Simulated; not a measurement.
Reactions of CH5BFN (`NBCF`).

Calculated with an electronic-structure code (gas phase, PBE0-D4/def2-TZVP geometries, no zero-point term in ΔE). CCSD(T)/CBS adds triple-zeta CCSD(T) − MP2 to the extrapolated MP2 energy (def2 sets, frozen cores). This one scheme is used for every species. DFT in def2-TZVPP. Elements past krypton have def2 core potentials. For Ge, Se, Te outer-core shells are correlated without core-valence functions, which leaves a few kJ/mol of doubt a bond. Scalar relativity is left out up to krypton. One conformer a species, not always the lowest.

| reaction | CCSD(T)/CBS(def2) (eV) |
| --- | --- |
| `NBCF` + `CB(O)O` → `CB(O)OCF` + `BN` | 0.48 |
| `NBCF` + `PS` → `NBPS` + `CF` | 0.01 |
| `NBCF` + `[AlH2][GeH3]` → `FC[BH][GeH2][AlH2]` + NH₃ | 1.46 |
| `NBCF` + `CBN` → `CBNBN` + `CF` | -0.72 |
| `NBCF` + `CNC` → `CN(C)BN` + `CF` | -0.96 |
| `NBCF` + H₂Se → `NB[SeH]` + `CF` | ? |
| `NBCF` + H₂Te → `FC[TeH]` + `BN` | ? |

**Question.** Fill in the missing values. (Best estimate.)

**Answer.** The calculation gave: `NBCF` + H₂Se → `NB[SeH]` + `CF`: -0.58 eV; `NBCF` + H₂Te → `FC[TeH]` + `BN`: +0.46 eV.

Largest T1 diagnostic: 0.014, for `NBPS`.

Wall-clock times of runs on species here (3 to 14 atoms): PBE0-D4/def2-TZVPP single point (18 runs), 0.25 to 4.7 s each; PBE0-D4/def2-TZVP vibrational analysis (17 runs), 1.5 s to 3.7 min each. They ran on 2 to 4 threads of various AMD EPYC, Arm Neoverse and Intel Xeon processors (where recorded). Some hosts were shared, and the program was a development build.
